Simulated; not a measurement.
Molecule: C2H7AlO (charge 0, singlet). SMILES: [CH3][Al]([CH3])[OH]

Atoms: C1, Al2, C3, O4, H5, H6, H7, H8, H9, H10, H11. Bonds: C1-Al2, C1-H5, C1-H6, C1-H7, Al2-C3, Al2-O4, C3-H8, C3-H9, C3-H10, O4-H11.

Optimised bond lengths (Å) and angles (degrees) at several levels: HF/def2-TZVP with the program; SVWN5/def2-TZVP with the program; PBE/def2-TZVP with the program; r2SCAN/def2-TZVP with the program; B3LYP-D3(BJ)/def2-TZVP with the program; PBE0/def2-TZVP with the program; wB97X-V/def2-TZVP with the program.

```json
[
 {"coordinate": "C1-Al2", "HF/def2-TZVP": "1.965", "SVWN5/def2-TZVP": "1.940", "PBE/def2-TZVP": "1.967", "r2SCAN/def2-TZVP": "1.953", "B3LYP-D3(BJ)/def2-TZVP": "1.957", "PBE0/def2-TZVP": "1.955", "wB97X-V/def2-TZVP": "(withheld)"},
 {"coordinate": "C1-H5", "HF/def2-TZVP": "1.089", "SVWN5/def2-TZVP": "1.104", "PBE/def2-TZVP": "1.102", "r2SCAN/def2-TZVP": "1.096", "B3LYP-D3(BJ)/def2-TZVP": "1.095", "PBE0/def2-TZVP": "1.095", "wB97X-V/def2-TZVP": "(withheld)"},
 {"coordinate": "C1-H6", "HF/def2-TZVP": "1.086", "SVWN5/def2-TZVP": "1.101", "PBE/def2-TZVP": "1.100", "r2SCAN/def2-TZVP": "1.093", "B3LYP-D3(BJ)/def2-TZVP": "1.092", "PBE0/def2-TZVP": "1.093", "wB97X-V/def2-TZVP": "(withheld)"},
 {"coordinate": "Al2-C3", "HF/def2-TZVP": "1.957", "SVWN5/def2-TZVP": "1.931", "PBE/def2-TZVP": "1.958", "r2SCAN/def2-TZVP": "1.944", "B3LYP-D3(BJ)/def2-TZVP": "1.949", "PBE0/def2-TZVP": "1.946", "wB97X-V/def2-TZVP": "(withheld)"},
 {"coordinate": "Al2-O4", "HF/def2-TZVP": "1.687", "SVWN5/def2-TZVP": "1.701", "PBE/def2-TZVP": "1.724", "r2SCAN/def2-TZVP": "1.707", "B3LYP-D3(BJ)/def2-TZVP": "1.709", "PBE0/def2-TZVP": "1.705", "wB97X-V/def2-TZVP": "(withheld)"},
 {"coordinate": "C3-H8", "HF/def2-TZVP": "1.085", "SVWN5/def2-TZVP": "1.101", "PBE/def2-TZVP": "1.099", "r2SCAN/def2-TZVP": "1.093", "B3LYP-D3(BJ)/def2-TZVP": "1.091", "PBE0/def2-TZVP": "1.092", "wB97X-V/def2-TZVP": "(withheld)"},
 {"coordinate": "C3-H9", "HF/def2-TZVP": "1.088", "SVWN5/def2-TZVP": "1.103", "PBE/def2-TZVP": "1.102", "r2SCAN/def2-TZVP": "1.095", "B3LYP-D3(BJ)/def2-TZVP": "1.094", "PBE0/def2-TZVP": "1.095", "wB97X-V/def2-TZVP": "(withheld)"},
 {"coordinate": "O4-H11", "HF/def2-TZVP": "0.937", "SVWN5/def2-TZVP": "0.968", "PBE/def2-TZVP": "0.967", "r2SCAN/def2-TZVP": "0.958", "B3LYP-D3(BJ)/def2-TZVP": "0.958", "PBE0/def2-TZVP": "0.956", "wB97X-V/def2-TZVP": "(withheld)"},
 {"coordinate": "Al2-C1-H5", "HF/def2-TZVP": "110.9", "SVWN5/def2-TZVP": "110.8", "PBE/def2-TZVP": "110.8", "r2SCAN/def2-TZVP": "111.0", "B3LYP-D3(BJ)/def2-TZVP": "110.8", "PBE0/def2-TZVP": "110.8", "wB97X-V/def2-TZVP": "110.9"},
 {"coordinate": "Al2-C1-H6", "HF/def2-TZVP": "113.2", "SVWN5/def2-TZVP": "113.4", "PBE/def2-TZVP": "113.4", "r2SCAN/def2-TZVP": "113.7", "B3LYP-D3(BJ)/def2-TZVP": "113.4", "PBE0/def2-TZVP": "113.4", "wB97X-V/def2-TZVP": "(withheld)"}
]
```

### Question
Some entries are withheld; supply them.

### Answer

- C1-Al2, wB97X-V/def2-TZVP: 1.956
- C1-H5, wB97X-V/def2-TZVP: 1.097
- C1-H6, wB97X-V/def2-TZVP: 1.094
- Al2-C3, wB97X-V/def2-TZVP: 1.948
- Al2-O4, wB97X-V/def2-TZVP: 1.708
- C3-H8, wB97X-V/def2-TZVP: 1.094
- C3-H9, wB97X-V/def2-TZVP: 1.096
- O4-H11, wB97X-V/def2-TZVP: 0.957
- Al2-C1-H6, wB97X-V/def2-TZVP: 113.5
